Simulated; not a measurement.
Species: the rutherfordium ion Rf+. Configuration: [Rn] 5f12 6d1 7s2 7p2 (not the ground configuration). All-electron calculation, non-relativistic Kohn-Sham, PBE, spin-polarised, spherical densities, point nucleus; open shells are filled with parallel spins first (spin-orbit coupling, left out, can overturn this in heavy ions); relativity is left out, which matters for an element this heavy. Program: a radial shooting solver on a logarithmic mesh with Libxc functionals.

Radial electron density D(r) = 4 pi r^2 rho(r):

r (bohr)  D(r) (e/bohr)   spin D(r)
0.002062          28.37  -0.0000414
0.002419          36.27  -0.0000496
0.002839          45.79  -0.0000563
0.003332          56.94  -0.0000587
0.00391           69.59  -0.0000511
0.004588          83.35  -0.0000244
0.005384          97.51   0.0000369
0.006319          111.1    0.000156
0.007415          122.7    0.000369
0.008701          131.2    0.000725
0.01021           135.4     0.00129
0.01198           135.2     0.00213
0.01406           131.9     0.00332
0.0165            128.0     0.00490
0.01937           127.4     0.00685
0.02291           134.2     0.00916
0.02688           149.1      0.0114
0.03155           169.5      0.0137
0.03702           188.4      0.0164
0.04344           197.8      0.0211
0.05098           194.0      0.0311
0.05983           181.8      0.0516
0.07021           173.2      0.0896
0.08239           177.7       0.153
0.09669           191.6       0.251
0.1135            198.1       0.393
0.1332            183.7       0.583
0.1563            156.4       0.794
0.1834            140.3       0.943
0.2152            146.2       0.902
0.2525            154.4       0.594
0.2987            136.1       0.147
0.3505            96.18     0.00134
0.4114            63.87       0.474
0.4827            56.21        1.49
0.5665            60.57        2.51
0.6648            57.47        2.99
0.7801            44.19        2.84
0.9155            30.05        2.37
1.074             20.87        1.88
1.261             15.33        1.47
1.48              10.67        1.10
1.736             6.477       0.804
2.038             3.625       0.665
2.391             2.360       0.709
2.806             1.998       0.840
3.293             1.735       0.872
3.895             1.232       0.702
4.571            0.6849       0.428
5.364            0.2907       0.198
6.295           0.09423      0.0699
7.387           0.02262      0.0182
8.669          0.003798     0.00326
10.17         0.0004236    0.000383

D(r) has 5 maxima, at r = 0.0110, 0.0449, 0.111, 0.251, 0.590 bohr, and minima at 0.0183, 0.0725, 0.188, 0.471 bohr, inside which lie 1.89, 11.40, 31.36, 62.00 electrons.

Time and hardware: the run behind this needed 0.3 s on one thread (processor not recorded).
